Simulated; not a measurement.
Basis-set extrapolation for C5H14Cl2O2Si2, SMILES `CO[Si](C)(C)C[Si](Cl)(Cl)OC` (PBE0-D4/def2-TZVP geometry, frozen core). Multiplicity 1, RHF reference.

```tsv
	def2-TZVPP	def2-QZVPP
HF	-1844.519129	-1844.579237
MP2 correlation	-1.964134	-2.116469
CCSD(T) correlation	-2.151293	not run
```

Energies in hartree. Use E(X) = E(∞) + A·exp(−7.88·√X) for Hartree–Fock and E(X) = E(∞) + B·X^(−2.97) for correlation, with X = 3 and 4, and add CCSD(T) minus MP2 of the smaller set to the MP2 limit.

Question: What is the CCSD(T) energy at the basis-set limit?

Answer: HF limit: -1844.579237 + (-0.060108) × 0.13774 = -1844.58752. MP2 limit: -2.116469 + (-0.152335) × 0.74074 = -2.22931. Higher-order term: -2.151293 − (-1.964134) = -0.18716. Total: -1847.00399 hartree, 875.8 kJ/mol below CCSD(T)/def2-TZVPP.

Wall time of a run on this molecule: CCSD(T)/def2-TZVPP single point, 3.6 min. It ran on one NVIDIA H100 GPU, with 6 threads (processor not recorded). Shared GPU; development build.
